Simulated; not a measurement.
Task: The mean radii <r> (bohr) of the occupied orbitals of an atom or ion are listed with their occupations. Method: scalar-relativistic Kohn-Sham, LDA (Slater exchange, Perdew-Wang correlation), spin-polarised, spherical densities, point nucleus; computed with a radial shooting solver on a logarithmic mesh with Libxc functionals.

| orbital | occ. | <r> |
|---|---|---|
| 1s down | 1 | 0.01258 |
| 1s up | 1 | 0.01258 |
| 2s up | 1 | 0.05278 |
| 2s down | 1 | 0.05278 |
| 2p up | 3 | 0.05001 |
| 2p down | 3 | 0.05001 |
| 3s up | 1 | 0.1364 |
| 3s down | 1 | 0.1364 |
| 3p up | 3 | 0.1420 |
| 3p down | 3 | 0.1420 |
| 3d up | 5 | 0.1295 |
| 3d down | 5 | 0.1295 |
| 4s up | 1 | 0.2937 |
| 4s down | 1 | 0.2937 |
| 4p up | 3 | 0.3191 |
| 4p down | 3 | 0.3190 |
| 4d up | 5 | 0.3300 |
| 4d down | 5 | 0.3300 |
| 4f up | 7 | 0.3216 |
| 4f down | 7 | 0.3215 |
| 5s up | 1 | 0.6006 |
| 5s down | 1 | 0.5997 |
| 5p up | 3 | 0.6800 |
| 5p down | 3 | 0.6788 |
| 5d up | 5 | 0.7900 |
| 5d down | 5 | 0.7887 |
| 6s up | 1 | 1.323 |
| 6s down | 1 | 1.332 |
| 6p up | 3 | 1.677 |
| 6p down | 3 | 1.704 |
| 5f up | 7 | 1.232 |
| 7s up | 1 | 3.886 |
| 7s down | 1 | 3.994 |
| 5f down | 2 | 1.293 |

Name the element and its charge. Open shells, if any, are filled with parallel spins first.

Result: Z = 97, berkelium, charge 0: Bk in [Rn] 5f9 7s2. The 1s radius gives Z: for a bare nucleus <r> = (2 gamma + 1)/(2Z) with gamma = sqrt(1 - (Z/c)^2), 0.01244 bohr for Z = 97, and screening makes it slightly larger (0.01258 here). The occupations add up to 97, and the charge is Z minus that.

The run behind this took 0.41 s of wall time on one thread (processor not recorded).
